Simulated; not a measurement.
Reactions of CH9BSSi2, SMILES `B[SiH](S)[SiH2]C`.

Gas-phase electronic energies from the program, PBE0-D4/def2-TZVP geometries. CBS: MP2 limit from def2 TZ/QZ plus the TZ coupled-cluster correction, frozen cores. This one scheme is used for every species, atoms too. Functionals use def2-TZVPP. Open shells (•) are unrestricted, without spin–orbit coupling. Spin–orbit coupling would lower the free atoms: a little for B, C, S, Si. Elements past krypton have def2 core potentials. For Sb outer-core shells are correlated without core-valence functions, so the limit isn't a true one: a few kJ/mol of doubt a bond, and 10 to 20 or more in all where bonds break to atoms. Scalar relativity is left out up to krypton. One conformer a species, not always the lowest. Close contacts that the SMILES don't draw, and that count in the energies: S···B 2.08 Å in `B[SiH](F)S`.

```csv
reaction,r2SCAN-D4 (eV)
`B[SiH](S)[SiH2]C` → B• + C• + 9 H• + S• + 2 Si•,47.44
`B[SiH](S)[SiH2]C` + H–F → `B[SiH](F)S` + `C[SiH3]`,-1.55
`B[SiH](S)[SiH2]C` + `[CH3][Zn][NH2]` → `C[SiH2][Zn][NH2]` + `B[SiH](C)S`,-0.26
`B[SiH](S)[SiH2]C` → `B[SiH](C)S` + `[SiH2]`,2.78
`B[SiH](S)[SiH2]C` + CH₄ → `B[SiH](C)S` + `C[SiH3]`,0.21
`B[SiH](S)[SiH2]C` + `[CH3][SbH][SH]` → `C[SiH2][SbH][SH]` + `B[SiH](C)S`,-0.45
`B[SiH](S)[SiH2]C` + `C[SiH]1B[SiH2]1` → `C[SiH2][SiH]1B[SiH2]1` + `B[SiH](C)S`,-0.07
```

(1) Give the CCSD(T)/CBS values in the same order. (Best estimate.)

Largest T1 diagnostic: 0.015, for `C[SiH2][SiH]1B[SiH2]1`.

Answers

(1) The calculation gave: 47.14, -1.37, -0.29, 2.49, 0.13, -0.49, -0.13 eV.

Wall times of runs on species here (2 to 14 atoms): PBE0-D4/def2-TZVPP single point (13 runs), 0.15 to 8.5 s each; r2SCAN-D4/def2-TZVPP single point (13 runs), 0.5 to 13 s each; CCSD(T)/def2-TZVPP single point (11 runs), 0.25 s to 19 min each; PBE0-D4/def2-TZVP vibrational analysis (11 runs), 0.9 s to 5.8 min each. They ran on 2 to 4 threads of various AMD EPYC, Arm Neoverse and Intel Xeon processors (where recorded). Some hosts were shared with other jobs. The program was a development build.
